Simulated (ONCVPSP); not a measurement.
Cutoff test, antimony (Sb), ONCV

ONCVPSP 4.0.1 input, shortened (lines: element, Z, core and valence counts, functional; n l f; lmax; l rc ep ncon nbas qcut; lloc lpopt rc5 dvloc0; l nproj debl; icmod fcfact rcfact), PBEsol, scalar-relativistic:

```
  Sb 51.00    6    5  -116133      upf
    1    0    2.00
    2    0    2.00
    2    1    6.00
    3    0    2.00
    3    1    6.00
    3    2   10.00
    4    0    2.00
    4    1    6.00
    4    2   10.00
    5    0    2.00
    5    1    3.00
    2
    0    1.30    0.00    4    8   11.70
    1    1.30    0.00    5    8   13.00
    2    1.25    0.00    4    9   14.90
    2    5    1.25    0.00
    0    2    1.90
    1    2    3.10
    2    0    0.70
    1    0.40    0.00
```

Question: For each optimised wave give the share of its norm inside rc, the residual kinetic energy above qcut (Ha) and the cutoffs (Ha) for errors of 10, 1, 0.1 and 0.01 mHa per electron.

Answer:

```tsv
wave	norm inside rc	residual KE	10 mHa	1 mHa	0.1 mHa	0.01 mHa
4s	0.957	6.9e-08	34.3	43.3	50.6	56.8
5s	0.083	7.1e-08	30.4	41.2	50.0	57.1
4p	0.920	5.0e-07	44.0	57.8	67.9	75.4
5p	0.038	1.1e-07	16.6	46.6	60.5	70.6
4d	0.747	5.0e-09	41.4	54.4	66.7	77.9
```

The occupied waves need 58 Ha and 68 Ha for 1 and 0.1 mHa.

The ONCVPSP run behind this took 7.3 s on one thread (processor not recorded).
